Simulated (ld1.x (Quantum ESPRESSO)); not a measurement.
boron: ultrasoft pseudisation with PW91, scalar-relativistic reference atom.

- Element: boron (B)
- Generator: ld1.x (Quantum ESPRESSO) 7.5
- Type: ultrasoft
- Functional: PW91
- Relativity: scalar-relativistic
- Frozen core: [He]
- Valence charge: 3
- Reference configuration: 2s2 2p1
- Partial waves: 2s (bound): rcut 0.95, rcutus 1.30 bohr; 2s channel at 1.5 Ry: rcut 0.95, rcutus 1.30 bohr; 2p (bound): rcut 3.85, rcutus 4.65 bohr; 2p channel at 1.6 Ry: rcut 3.85, rcutus 4.65 bohr
- Local potential: all-electron potential smoothed inside 2.15 bohr (lloc = -2)
- Core correction: none
- Augmentation charge: PSQ, inside the norm-conserving radii

Question: Does the generator finish with these settings?

Answer: Yes, a potential is produced and its reference levels are reproduced.

Question: Estimate the cutoffs (Ry, on a coarse ladder) from which the occupation-weighted sum of valence levels, in a spherical-Bessel basis at the reference potential, stays within 10 and 1 mRy of its value at 400 Ry.

Answer: 15 Ry and 21 Ry.

Question: Does the potential have ghost states?

Answer: No extra level below or beside the all-electron valence levels (s, p, d, f tested).

Question: Is the overlap operator S = 1 + Σ q|β⟩⟨β| positive definite (Bessel basis up to 400 Ry)?

Answer: Yes: its lowest eigenvalue is 0.55 (s channel).

Question: Which valence shell sets the plane-wave cutoff?

Answer: 2s: its level needs 21 Ry to come within 1 mRy, against 6 Ry for 2p.

Question: Tests: 2s2 2p0; 2s1 2p0; 2s2 2p0.5; 2s2 2p1.3; 2s0 2p3; 2s1 2p2; 2s1 2p1. Which has the largest error in its energy relative to the reference configuration, and how large is it?

Answer: 2s1 2p0, with +351 meV (all-electron minus pseudo) on +33.74 eV.

The run behind this took 1 s (wall time) on one thread (processor not recorded).
